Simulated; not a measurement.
Values are calculated unless marked as measured or tabulated.
Problem. No2+, configuration [Rn] 5f14. Level of theory: Dirac Kohn-Sham, LDA (Slater exchange, Perdew-Wang correlation), spin-unpolarised, spherical densities, finite nucleus; Fermi nuclear charge, rms radius 5.9 fm (estimated from 0.836 A^(1/3) + 0.57 fm) (a radial shooting solver on a logarithmic mesh with Libxc functionals).

Spin-orbit splittings of the eigenvalues, e(l+1/2) - e(l-1/2), with zeta = 2 splitting/(2l+1) and mean radii in bohr:

shell  occ.  splitting (eV)  zeta (eV)  <r> j=l-1/2  <r> j=l+1/2
2p        6            6479       4319      0.03806      0.04975
3p        6            1532       1022       0.1169       0.1378
3d       10           290.0      116.0       0.1180       0.1240
4p        6           419.9      280.0       0.2666       0.3063
4d       10           73.67      29.47       0.2993       0.3105
4f       14           20.71      5.918       0.2921       0.2975
5p        6               ?          ?       0.5606       0.6438
5d       10           16.31      6.525       0.7006       0.7290
5f       14           2.350     0.6714        1.031        1.073
6p        6           16.69      11.12        1.345        1.634
6d        0          0.8606     0.3442        2.505        2.647

Estimate the 5p splitting.

Solution. 111.3 eV (zeta = 74.20 eV).

Cost: the run behind this needed 0.28 s of wall time on one thread (processor not recorded).
